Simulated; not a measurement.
All-electron atom: Cm3+ in [Rn] 5f7. Method: scalar-relativistic Kohn-Sham, r2SCAN, spin-polarised, spherical densities, finite nucleus; open shells are filled with parallel spins first (spin-orbit coupling, left out, can overturn this in heavy ions); meta-GGA in the generalised Kohn-Sham scheme; Fermi nuclear charge, rms radius 5.8153 fm; computed with a radial shooting solver on a logarithmic mesh with Libxc functionals.

Radial electron density D(r) = 4 pi r^2 rho(r):

```
   r/bohr * D(r) (the largest magnitude, 189, reaches the edge; | marks zero)
0.0006018 |   *
0.0008092 |     *
 0.001088 |        *
 0.001451 |            *
 0.001951 |                *
 0.002602 |                      *
 0.003498 |                             *
 0.004703 |                                   *
 0.006273 |                                       *
 0.008434 |                                        *
  0.01134 |                                     *
  0.01512 |                                   *
  0.02033 |                                     *
  0.02734 |                                              *
  0.03646 |                                                      *
  0.04902 |                                                   *
  0.06538 |                                           *
   0.0879 |                                               *
   0.1182 |                                                     *
   0.1576 |                                       *
   0.2119 |                                 *
   0.2849 |                                      *
     0.38 |                         *
   0.5109 |             *
   0.6869 |           *
   0.9162 |       *
    1.232 |    *
    1.643 |  *
    2.209 |*
     2.97 *
    3.961 *
    5.325 *
```

D(r) has 4 maxima, at r = 0.00785, 0.0398, 0.112, 0.274 bohr, and minima at 0.0161, 0.0703, 0.196 bohr, inside which lie 1.83, 10.79, 30.16 electrons.

Time and hardware: the calculation behind this needed 0.33 s on one thread (processor not recorded).
